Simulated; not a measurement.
`C/C(Cl)=C\[SiH3]` + `OC(O)F` → `COC(O)F` + `[SiH3]/C=C/Cl`  (substitution at a C–C bond)

Gas-phase electronic energies from the program, PBE0-D4/def2-TZVP geometries. CBS: MP2 limit from def2 TZ/QZ plus the TZ coupled-cluster correction, frozen cores. Double bonds are as drawn, so ΔE can hold a change between cis and trans. Each species was taken in one conformer, which may not be the lowest.

```csv
species,CCSD(T)/CBS(def2) energy (Eh)
`C/C(Cl)=C\[SiH3]`,-867.20670
`OC(O)F`,-289.99766
`COC(O)F`,-329.24180
`[SiH3]/C=C/Cl`,-827.94021
```

Q: Work out ΔE.

A: ΔE = (-329.24180) + (-827.94021) − (-867.20670) − (-289.99766) = 0.02235 Eh = +58.7 kJ/mol.

Q: What do rigid-rotor, harmonic-oscillator terms from PBE0-D4/def2-TZVP frequencies (298.15 K, 1 bar) make of the CCSD(T)/CBS value? (An estimate is asked.)

A: the program gave: ΔZPE = +1.1 kJ/mol, ΔH = +59.2 kJ/mol, ΔS = -11 J/(mol·K), ΔG = +62.3 kJ/mol. Modes under 50 cm⁻¹ make the entropy rough.

Largest T1 diagnostic among the species: 0.011.

The D4 term adds +5.5 kJ/mol with B3LYP and +3.0 kJ/mol with PBE0; it sums over pairs of atoms, weighted by their polarisabilities, and B3LYP, whose exchange is more repulsive, gets the larger term. Leaving LDA and LC-ωPBE aside and taking each functional with its dispersion term where it has one, the values, not all of them listed here, spread over 8.3 kJ/mol, from CAM-B3LYP-D4 to PBE-QIDH. LDA lies +7.6 kJ/mol from PBE without D4. From BLYP to BHLYP (50 % exact exchange), in def2-TZVPP and without D4, ΔE moves by +3.1 kJ/mol.

B3LYP here is the variant with VWN-RPA as its local correlation; programs differ in this.

Wall times of runs on species here (7 to 12 atoms): LC-wPBE/def2-TZVPP single point (4 runs), 1.8 to 3.2 s each; CAM-B3LYP-D4/def2-TZVPP single point (4 runs), 2.2 to 4.2 s each; PBE0-D4/def2-TZVP relaxation (4 runs), 15 to 31 s each; PBE0-D4/def2-TZVP vibrational analysis (4 runs), 60 s to 2.6 min each. They ran on 2 to 4 threads of Arm Neoverse V1 or Arm Neoverse V2. The hosts were shared with other jobs. The program was a development build.
